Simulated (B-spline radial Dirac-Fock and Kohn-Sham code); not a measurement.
What relativity does to the binding energies of Ra²⁸⁺

System: the Ra²⁸⁺ ion, [Kr] 4d10 4f14.

Both columns are ΔSCF binding energies of the configuration average from a B-spline atomic structure program: non-relativistic Hartree-Fock with a point nucleus, and Dirac-Fock with a finite nucleus and the Coulomb interaction alone, averaged over the two j levels with weights 2j+1.

```
shell  Hartree-Fock (eV)  Dirac-Fock (eV)  shift (eV)  shift (%)
   1s            92915.9         105359.7   +12443.73     +13.39
   2s            16706.8          20125.2    +3418.41     +20.46
   2p            16140.0          17322.4    +1182.40      +7.33
   3s             4738.3           5623.8     +885.57     +18.69
   3p             4464.8           4813.2     +348.39      +7.80
   3d             3960.8           3950.2      -10.58      -0.27
   4s             1716.9           1966.2     +249.22     +14.52
   4p             1591.6           1691.5      +99.93      +6.28
   4d             1360.6           1364.9       +4.26      +0.31
   4f             1042.8           1026.4      -16.36      -1.57
```

Relativity binds 1s, 2s, 2p, 3s, 3p, 4s, 4p, 4d more strongly, among those listed most of all 2s in relative terms, and 3d, 4f more weakly, because the contracted s and p shells screen the nucleus better.

Values without a named source are computed, but for edge energies of neutral atoms, which are taken from tables.
